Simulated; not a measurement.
Program: an electronic-structure code.

The input (input.yaml):

```yaml
crystal:
  periodic: [false, false, false]
  atoms:
    - { symbol: Ga, position_ang: [-0.093395, -0.114542, -0.091696] }
    - { symbol: Cl, position_ang: [0.104728, -0.10537, 2.050291] }
    - { symbol: O, position_ang: [1.316025, -0.408946, -1.150421] }
    - { symbol: H, position_ang: [2.123668, -0.555415, -0.620781] }
    - { symbol: Cl, position_ang: [-1.990727, 0.232372, -1.012292] }
basis:
  gaussian: { orbitals: def2-SVP }
hamiltonian:
  xc: pbe
md:
  timestep: -0.5
  n_steps: 25
  ensemble: nve
  temperature: 1000.0
  initial_velocities: maxwell_boltzmann
  seed: 841959
```

Command:

```bash
$ dft run input.yaml --threads 2 --pin off --max-ram 3072MiB --backend cpu --events-out ev --progress --plain --runs-dir out
```

Task: Does this input run?

Result: The input was rejected before any iteration.

```
Error: invalid value for `md.timestep`: must be finite and > 0; got -0.5 fs
```

The PBE/def2-SVP dynamics run behind this (5 atoms in its input) lasted 0.02 s of wall time on 2 threads of Arm Neoverse V2. The host was shared, so the time is rough. The program was a development build.
